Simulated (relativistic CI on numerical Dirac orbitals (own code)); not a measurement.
**Fm3+: 5d photoemission**

Computed with this model: Dirac-Coulomb-Breit CI, KLI orbitals optimised for each configuration, a model potential for QED, valence Slater integrals scaled by 0.8, multiplet model of photoemission in the sudden approximation; configurations [Rn] 5f11 → [Xe] 4f14 5d9 5f11 6s2 6p6; 80 K; Lorentzian 0.8 eV and Gaussian 0.6 eV FWHM. Energies are those of the free ion, without screening or charge transfer. The energies are binding energies and can lie tens of eV above those of solids. S is read from ⟨S²⟩ = S(S + 1).

free ion: ground-state S = 1.42, centroid 181.90 eV. Peaks (eV, height): 170.0 (98), 171.0 (100), 173.0 (41), 174.8 (23), 177.3 (51), 181.2 (47), 183.3 (37), 185.2 (16), 185.9 (16), 192.7 (76), 195.9 (49), 198.2 (57).

Strongest unbroadened transitions for free ion:

```tsv
Energy (eV)	Relative strength
169.90	100.0
170.99	81.3
171.30	16.9
173.07	19.3
173.13	11.6
174.10	8.2
174.96	11.2
177.23	45.3
180.54	11.3
181.12	16.2
181.49	18.0
183.20	17.2
186.04	12.4
192.46	47.0
192.81	14.8
193.09	40.5
195.85	45.1
198.23	61.5
```
